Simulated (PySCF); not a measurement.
CH8Si2. Atoms are numbered in the order given.

```xyz
11

Si     1.5988     0.0000    -0.1827
C      0.0000     0.0000     0.8219
Si    -1.5988     0.0000    -0.1827
H      2.7906     0.0000     0.7167
H      1.6616     1.2107    -1.0533
H      1.6616    -1.2107    -1.0533
H      0.0000    -0.8856     1.4815
H      0.0000     0.8856     1.4815
H     -1.6616     1.2107    -1.0533
H     -1.6616    -1.2107    -1.0533
H     -2.7906     0.0000     0.7167
```

Coordinates come from a B3LYP-D3(BJ)/def2-SVP optimisation.

All values below come from CAM-B3LYP/def2-TZVPD run with PySCF.

ESP charges are fitted to the potential on shells at 1.4 to 2.0 van der Waals radii. Atomic charges (e):

| atom | IAO | meta-Löwdin | ESP fit |
|---|---|---|---|
| Si1 | … | 0.52 | 0.30 |
| C2 | … | -0.68 | -0.37 |
| Si3 | … | 0.52 | 0.30 |
| H4 | … | -0.10 | -0.09 |
| H5 | … | -0.11 | -0.08 |
| H6 | … | -0.11 | -0.08 |
| H7 | … | 0.13 | 0.13 |
| H8 | … | 0.13 | 0.13 |
| H9 | … | -0.11 | -0.08 |
| H10 | … | -0.11 | -0.08 |
| H11 | … | -0.10 | -0.09 |

**Question.** Complete the blanks. (An estimate is asked for; the answer gives what the named calculation found.)

**Answer.** 
- Si1, IAO: 0.66
- C2, IAO: -0.84
- Si3, IAO: 0.66
- H4, IAO: -0.13
- H5, IAO: -0.13
- H6, IAO: -0.13
- H7, IAO: 0.16
- H8, IAO: 0.16
- H9, IAO: -0.13
- H10, IAO: -0.13
- H11, IAO: -0.13
